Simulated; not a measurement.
**Abstraction of Cl: InHCl2 + SiHCl2 → InHCl + SiHCl3**

Species: InHCl2 `[Cl][InH][Cl]`, singlet; SiHCl2 `Cl[SiH]Cl`, doublet; InHCl `[Cl][InH]`, doublet; SiHCl3 `Cl[SiH](Cl)Cl`, singlet. A radical takes Cl: the energy is the difference in strength between the In–Cl bond broken and the Si–Cl bond made.

Shapes, held fixed at every level: PBE0-D4/def2-TZVP. Programs: an electronic-structure code. The zero-point and thermal change to 298 K, harmonic and unscaled (PBE0-D4/def2-TZVP), is 0.0 kJ/mol.

```tsv
level	kind	ΔH(298 K) (kJ/mol)	less CCSD(T)/def2-TZVPP	core time (sum over the molecules)
MP2/def2-SVP	perturbation theory	-69.2	+5.7	–
B3LYP-D4/def2-TZVPP	global hybrid	-80.6	-5.7	33 s
BHLYP-D4/def2-TZVPP	global hybrid	-78.4	-3.5	26 s
PBE0-D4/def2-TZVPP	global hybrid	-75.1	-0.2	25 s
r2SCAN0-D4/def2-TZVPP	global hybrid	-75.1	-0.2	46 s
wB97X-V/def2-TZVPP	range-separated hybrid	-72.9	+2.0	59 s
CCSD/def2-SVP	coupled cluster or CI	-67.5	+7.4	–
CCSD(T)/def2-TZVPP	coupled cluster or CI	-74.9	0.0	2.6 min
```

The highest level, CCSD(T)/def2-TZVPP, gives ΔH(298 K) = -74.9 kJ/mol; the levels span -80.6 to -67.5. The column of differences is taken from that level and isn't an error. No measured value is set beside it here. Open shells run unrestricted. For atoms past krypton def2 sets carry core potentials with scalar relativity. Outer-core shells of In are correlated in most correlated rows, in sets that cover them unevenly. Core time is wall time times threads, on shared x86 and Arm servers, and rough.

Time and hardware: 32 timed runs behind this (inputs of 3 to 5 atoms) took 0.65 to 53 s of wall time each (median 3.7 s), on 2 to 4 threads of Arm Neoverse V2 (where recorded). Among them: CCSD(T)/def2-SVP single point (4 runs), 0.65 to 1.7 s each; PBE0-D4/def2-TZVP vibrational analysis (4 runs), 14 to 53 s each. This isn't a like-for-like benchmark. Some hosts were shared, so the times are rough. The program was a development build.
